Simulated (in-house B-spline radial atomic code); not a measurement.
Radial electron density of the rutherfordium ion Rf⁶⁸⁺, [Ar] 3d10 4s2 4p6. Level of theory: scalar-relativistic (X2C) OLYP, spin-polarised, spherical fractional occupations, Fermi nucleus of rms radius 5.95324 fm; calculated with a B-spline radial code for spherical atoms.

One-electron X2C: radii and densities carry no picture-change correction, so inner-shell <1/r> comes out high (for 1s by about 2 % at Z = 33, 5 % at 54, 10 % at 75, 30 % at 118) and <r> low.

Columns: r (bohr), 4πr²n(r) (electrons per bohr), bar.

```
0.000192    14.42 ###
 0.00023    17.74 ####
0.000275     21.6 #####
 0.00033    26.21 #####
0.000394    31.45 #######
0.000472    37.66 ########
0.000565    44.83 #########
0.000676    53.05 ###########
0.000809    62.43 #############
0.000968    72.98 ###############
 0.00116    84.82 ##################
 0.00139    97.72 ####################
 0.00166    111.2 #######################
 0.00199    125.5 ##########################
 0.00238    139.4 #############################
 0.00284    152.2 ################################
  0.0034    163.4 ##################################
 0.00407    171.6 ####################################
 0.00487    175.6 #####################################
 0.00583    174.7 #####################################
 0.00698    168.9 ###################################
 0.00835      159 #################################
    0.01    147.5 ###############################
   0.012    138.1 #############################
  0.0143    135.6 ############################
  0.0171    143.2 ##############################
  0.0205    161.5 ##################################
  0.0245    185.3 #######################################
  0.0294    205.4 ###########################################
  0.0351    209.8 ############################################
  0.0421    194.6 #########################################
  0.0503    168.6 ###################################
  0.0602      151 ################################
  0.0721    157.1 #################################
  0.0863    179.6 ######################################
   0.103    189.2 ########################################
   0.124    161.6 ##################################
   0.148    111.5 #######################
   0.177     72.1 ###############
   0.212    58.22 ############
   0.253    51.32 ###########
   0.303    34.29 #######
   0.363    14.58 ###
   0.434    3.721 #
    0.52   0.5161 
   0.622  0.03671 
   0.744 0.001224 
   0.891 1.315e-05
```

On this grid the curve has 3 maxima, near 0.00487, 0.0351, 0.103 bohr.

The 4s down radial function P(r) = rR(r), positive near the nucleus:

| r (bohr) | P |
| --- | --- |
| 0.000192 | 0.3111 |
| 0.000275 | 0.3801 |
| 0.000394 | 0.4577 |
| 0.000565 | 0.5445 |
| 0.000809 | 0.6387 |
| 0.00116 | 0.7373 |
| 0.00166 | 0.8308 |
| 0.00238 | 0.9041 |
| 0.0034 | 0.9302 |
| 0.00487 | 0.8706 |
| 0.00698 | 0.6749 |
| 0.01 | 0.3005 |
| 0.0143 | -0.2428 |
| 0.0205 | -0.8278 |
| 0.0294 | -1.118 |
| 0.0421 | -0.6799 |
| 0.0602 | 0.5296 |
| 0.0863 | 1.531 |
| 0.124 | 0.7223 |
| 0.177 | -1.526 |
| 0.253 | -2.421 |
| 0.363 | -1.173 |
| 0.52 | -0.1803 |
| 0.744 | -0.0066 |

The run behind this took 0.14 s of wall time on one thread (processor not recorded).
